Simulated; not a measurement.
The nobelium ion No+ inside a hard spherical wall (all orbitals vanish at R), configuration held at [Rn] 5f14 7s1 and not refilled when levels cross. All-electron calculation, scalar-relativistic Kohn-Sham, LDA (Slater exchange, Perdew-Wang correlation), spin-polarised, spherical densities, finite nucleus; open shells are filled with parallel spins first (spin-orbit coupling, left out, can overturn this in heavy ions); Fermi nuclear charge, rms radius 5.9 fm (estimated from 0.836 A^(1/3) + 0.57 fm). Program: a radial shooting solver on a logarithmic mesh with Libxc functionals. Eigenvalues in eV for spin up, with the zero of energy where the potential of the charges vanishes at infinity; a dash marks a level that is unbound or too diffuse for the functional's potential to be trusted. A positive occupied level is held by the wall or, in an anion where self-interaction has pushed it up, behind a barrier. The pressure on the wall is -dE/dV.

R (bohr)  E (hartree)  kinetic (hartree)    e(6s)    e(6p)    e(5f)    e(7s)  e(6d, empty)  e(7p, empty)  pressure (GPa)
free      -36524.0074          45117.026  -71.090  -33.046  -13.080  -10.387        -6.544        -5.495               0
15        -36524.0074          45117.026  -71.090  -33.046  -13.080  -10.387        -6.544        -5.495        < 0.0001
8         -36524.0058          45117.044  -71.018  -32.976  -13.008  -10.303        -6.438        -5.034          0.0776
7         -36524.0014          45117.084  -70.886  -32.850  -12.878  -10.111        -6.245        -4.375           0.372
6         -36523.9857          45117.196  -70.571  -32.555  -12.564   -9.526        -5.753        -2.803            1.79
5         -36523.9294          45117.528  -69.842  -31.888  -11.825   -7.749        -4.503         1.100            9.54
4         -36523.6950          45118.781  -67.871  -30.084   -9.739   -1.854        -0.960        11.889            68.6
3.5       -36523.3156          45120.753  -65.500  -27.794   -7.122    5.802         3.285        24.268             223
2.5       -36519.2244          45140.083  -50.075  -10.184   10.566   60.337        31.735        99.356            3960
1.5       -36458.5984          45373.922   77.423   157.15   122.82   466.76        255.30        576.53          216000

Cost: 10 timed runs behind this needed 0.31 to 0.41 s of wall time each (median 0.36 s), on one thread (processor not recorded).
